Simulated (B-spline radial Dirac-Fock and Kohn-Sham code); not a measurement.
Lr¹⁸⁺: eigenvalues, ΔSCF and the reference

System: Lr¹⁸⁺, 1s2 2s2 2p6 3s2 3p6 3d10 4s2 4p6 4d10 4f14 5s2 5p6 5d10 5f5 6s2.

The density-functional columns are spherical, spin-unpolarised Dirac-Kohn-Sham results without Breit or QED terms: −ε is minus the orbital energy of the initial state and ΔSCF the difference of two total energies. The reference in the last column comes from multi-electron Dirac-Fock with separately optimised hole states, Breit and Lamb-shift corrections added in first order. All numbers are from a B-spline atomic structure program, in eV; a selection of levels is shown. The Kohn-Sham columns are given as differences from the reference. For the 1s level of heavy atoms much of the gap between ΔSCF and the reference is the Breit and QED part, -1104.4 eV here; for other levels the error of the functional can be larger.

| level | LDA −ε − DF | LDA ΔSCF − DF | Dirac-Fock |
| --- | --- | --- | --- |
| K (1s) | +168.2 | +1117.4 | 153369.6 |
| L1 (2s) | -190.9 | +2.4 | 30505.1 |
| L2 (2p1/2) | -89.8 | +166.4 | 29515.2 |
| L3 (2p3/2) | -168.0 | +15.7 | 22770.8 |
| M1 (3s) | -139.7 | -75.4 | 8348.6 |
| M2 (3p1/2) | -107.9 | -38.0 | 7895.1 |
| M3 (3p3/2) | -114.3 | -56.2 | 6283.6 |
| M4 (3d3/2) | -88.0 | -18.9 | 5591.8 |
| M5 (3d5/2) | -92.6 | -27.1 | 5293.0 |
| N1 (4s) | -88.1 | -56.0 | 2593.1 |
| N2 (4p1/2) | -74.7 | -42.3 | 2380.4 |
| N3 (4p3/2) | -73.1 | -44.0 | 1932.0 |
| N4 (4d3/2) | -57.1 | -27.5 | 1601.5 |
| N5 (4d5/2) | -56.8 | -28.1 | 1523.2 |
| N6 (4f5/2) | -34.0 | -3.5 | 1086.3 |
| N7 (4f7/2) | -34.7 | -4.6 | 1064.8 |
| O1 (5s) | -38.2 | -19.3 | 912.5 |
| O2 (5p1/2) | -30.5 | -12.0 | 819.5 |
| O3 (5p3/2) | -32.2 | -15.4 | 696.8 |
| O4 (5d3/2) | -19.2 | -3.0 | 556.3 |
| O5 (5d5/2) | -19.5 | -3.7 | 537.1 |
| O6,7 (5f) | -11.5 | +2.8 | 375.4 |
| P1 (6s) | -3.8 | +7.5 | 400.7 |

Values without a named source are computed, but for edge energies of neutral atoms, which are taken from tables.
